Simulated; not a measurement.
`C#C[SiH2]B(C)F` + `[Cl][AlH][Cl]` → `CB(F)[SiH3]` + `C#[C][Al]([Cl])[Cl]`  (redistribution)

Gas-phase electronic energies from the program, PBE0-D4/def2-TZVP geometries. CCSD(T)/CBS is the MP2 limit (def2-TZVPP, def2-QZVPP) plus CCSD(T) − MP2 in def2-TZVPP, frozen cores. This one scheme is used for every species. DFT in def2-TZVPP. Each species was taken in one conformer, which may not be the lowest.

```
             level  ΔE (kJ/mol)  difference from CCSD(T)/CBS
         r2SCAN-D4        -22.1                         -0.2
           ωB97X-V        -19.9                          2.0
            B2PLYP        -22.7                         -0.8
               PBE        -19.2                          2.7
SCS-MP2/def2-TZVPP        -23.0                         -1.1
   CCSD/def2-TZVPP        -23.9                         -2.0
CCSD(T)/def2-TZVPP        -24.0                         -2.1
SCS-MP2/def2-QZVPP        -21.7                          0.2
     MP2/CBS(def2)        -20.8                          1.1
    CCSD/CBS(def2)        -21.8                          0.1
       CCSD(T)/CBS        -21.9                            0
```

Largest T1 diagnostic among the species: 0.013.

CCSD(T)/CBS has its own doubt, a few kJ/mol and more with outer-core shells, so smaller differences from it don't rank the levels.

Wall-clock times of runs on species here (4 to 12 atoms): PBE0-D4/def2-TZVPP single point (4 runs), 0.9 to 3.4 s each; wB97X-V/def2-TZVPP single point (4 runs), 2.5 to 11 s each; MP2/def2-QZVPP single point (3 runs), 7 to 56 s each; CCSD(T)/def2-TZVPP single point (4 runs), 2.4 s to 3.6 min each. They ran on 2 to 4 threads of Arm Neoverse V2 (where recorded). Some hosts were shared, so the times are rough. The program was a development build.
